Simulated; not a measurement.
Results of a calculation; reference values are marked as such.
The actinium ion Ac2+, 87 electrons, occupied as [Rn] 7s1.

Code: a radial shooting solver on a logarithmic mesh with Libxc functionals. Model: non-relativistic Kohn-Sham, BLYP, spin-unpolarised, spherical densities, point nucleus; relativity is left out, which matters for an element this heavy.

Energy parts (eV):
total: -645628.49
kinetic: 645515.46
electron-nucleus: -1530721.66
Hartree: 250813.40
exchange-correlation: -11235.68

Orbitals (lengths in bohr, moments of r in powers of bohr; r(max) is where P^2 peaks):
| orbital | occ. | eigenvalue (eV) | <r^4> | r(max) | <r^2> | <1/r> |
|---|---|---|---|---|---|---|
| 1s | 2 | -93771.12 | 3.748e-07 | 0.01128 | 0.0003858 | 88.44 |
| 2s | 2 | -16149.06 | 0.00005901 | 0.06111 | 0.005941 | 20.94 |
| 2p | 6 | -15604.97 | 0.00003665 | 0.04731 | 0.004366 | 20.98 |
| 3s | 2 | -4024.588 | 0.001921 | 0.1656 | 0.03601 | 8.215 |
| 3p | 6 | -3760.545 | 0.001673 | 0.1552 | 0.03291 | 8.178 |
| 3d | 10 | -3267.153 | 0.001077 | 0.1212 | 0.02499 | 8.125 |
| 4s | 2 | -998.8672 | 0.03838 | 0.3629 | 0.1643 | 3.689 |
| 4p | 6 | -878.7579 | 0.03987 | 0.3600 | 0.1657 | 3.611 |
| 4d | 10 | -655.3591 | 0.04258 | 0.3482 | 0.1664 | 3.453 |
| 4f | 14 | -347.6134 | 0.04728 | 0.2984 | 0.1622 | 3.198 |
| 5s | 2 | -223.8195 | 0.7241 | 0.7574 | 0.7184 | 1.680 |
| 5p | 6 | -178.8656 | 0.8995 | 0.7842 | 0.7931 | 1.589 |
| 5d | 10 | -101.3942 | 1.596 | 0.8544 | 1.027 | 1.380 |
| 6s | 2 | -45.8911 | 17.85 | 1.638 | 3.541 | 0.7224 |
| 6p | 6 | -33.3925 | 29.06 | 1.799 | 4.463 | 0.6409 |
| 6d | 0 | -15.7583 | 117.2 | 2.353 | 8.659 | 0.4583 |
| 7s | 1 | -13.3612 | 458.3 | 3.747 | 18.13 | 0.3106 |
| 7p | 0 | -10.3171 | 825.7 | 4.336 | 24.30 | 0.2682 |

The highest occupied level is 7s at -13.361 eV. The configuration is held as typed, so some empty levels lie below it. Summed over all electrons, <r^2> = 74.27 bohr^2, which gives a Langevin (diamagnetic) susceptibility term of -58.8 x 10^-6 cm^3/mol. The density falls to 0.001 e/bohr^3 at r = 4.71 bohr. For comparison, the ionisation energy in NIST's Atomic Spectra Database is 17.44 eV (semi-empirical). In exact Kohn-Sham theory the highest level is minus the ionisation energy, but local and semilocal functionals leave it too shallow, through self-interaction and a potential that decays too fast; potentials with the right tail come closer. The electron density at the nucleus is 5.083e+05 e/bohr^3. Virial ratio -V/T = 2.00018.

Run on one thread of a shared host, so times are rough (Arm Neoverse N1): 0.19 s of CPU time, 0.2 s wall, 14 iterations on 2626 mesh points.

Beside tabulated values, note that spin-unpolarised runs miss the spin-polarisation part of the exchange energy of open shells.
